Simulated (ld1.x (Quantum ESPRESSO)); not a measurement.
**lawrencium (Lr): one change to a TM potential, before and after**

- Element: Lr
- Generator: ld1.x (Quantum ESPRESSO) 7.5
- Type: norm-conserving Troullier–Martins (Kleinman–Bylander form)
- Functional: revPBE
- Relativity: scalar-relativistic
- Frozen core: [Xe] 4f14 5d10 5f14
- Valence charge: 11
- Reference configuration: 6s2 6p6 6d1 7s0.5 7p0 (charge +1.5)
- Partial waves: 6s (bound): rc 1.35 bohr; 6d (bound): rc 2.25 bohr; 6p (bound): rc 1.50 bohr
- Local potential: the p channel
- Core correction: none

Occupied shells without a wave of their own: 7s. They enter only through the test configuration that unscreens the potential.

All-electron outer shells of the reference configuration (revPBE, scalar-relativistic, ld1.x):

| shell | level (eV) | outermost node (bohr) | outermost maximum (bohr) |
| --- | --- | --- | --- |
| 6s | -81.73 | 0.62 | 1.07 |
| 6p | -40.48 | 0.72 | 1.32 |
| 5f | -22.41 | 0.35 | 0.76 |
| 7s | -14.00 | 1.40 | 2.73 |
| 6d | -10.68 | 0.86 | 1.99 |
| 7p | -8.22 | 1.82 | 3.87 |

Change: wave 6s (bound): rc 1.35 bohr becomes 6s (bound): rc 1.08 bohr.

Cutoffs: the cutoffs (Ry, on a coarse ladder) from which the occupation-weighted sum of valence levels, in a spherical-Bessel basis at the reference potential, stays within 10 and 1 mRy of its value at 400 Ry; they do not see the model core or the augmentation charge, which bear on the density cutoff. Errors are all-electron minus pseudo energies relative to the spin-unpolarised reference configuration.

What does the change do?

The potential gets harder (90 Ry and 160 Ry → 140 Ry and 230 Ry); the errors of the 6 common tests hardly move; neither file shows a bound ghost at the reference potential, the only one tested. A smaller radius makes the pseudo-wave follow the all-electron one further in, where it bends more sharply, so more plane waves are needed.

```csv
quantity,base,changed
"cutoff, loose",90 Ry,140 Ry
"cutoff, tight",160 Ry,230 Ry
loose cutoff by channel (10 mRy a level),"s 80 Ry, d 12 Ry, p 35 Ry","s 90 Ry, d 12 Ry, p 35 Ry"
bound ghosts,none,none
"largest miss of a reference level, eV",0.13,0.13
"tests counted (converged, no solver errors)",6 of 7,6 of 7
"error for 6s2 6p6 6d1 7s2 7p0, meV [ΔE -14.10 eV]",+210,+207
"error for 6s2 6p6 6d1 7s1 7p0, meV [ΔE -6.20 eV]",+73,+71
"error for 6s2 6p6 6d1 7s0 7p0, meV [ΔE 7.83 eV]",-67,-65
"error for 6s2 6p6 6d1 7s1.5 7p0, meV [ΔE -10.86 eV]",+145,+142
"error for 6s2 6p6 6d1.5 7s1.5 7p0, meV [ΔE -12.15 eV]",+142,+140
"error for 6s2 6p6 6d2 7s1 7p0, meV [ΔE -10.20 eV]",+79,+77
s: phases at 2.45 bohr within 0.05 rad from the reference energy up to (Ry; the scan ends near 5),-1.0,-1.0
p: phases at 2.45 bohr within 0.05 rad from the reference energy up to (Ry; the scan ends near 5),0.9,0.9
d: phases at 2.45 bohr within 0.05 rad from the reference energy up to (Ry; the scan ends near 5),3.4,3.4
```

Base: Tests not counted: 6s2 6p6 6d0 7s2 7p1 (solver errors, printed error -36.8 eV). The 7s level has no wave, so the channel is fitted at the deeper level alone: the likely source of the large errors. Changed file: Tests not counted: 6s2 6p6 6d0 7s2 7p1 (solver errors, printed error -36.8 eV). The 7s level has no wave, so the channel is fitted at the deeper level alone: the likely source of the large errors.

Time and hardware: of two timed runs behind this, the shorter took 2.1 s of wall time and the longer 3.5 s, on one thread (processor not recorded).
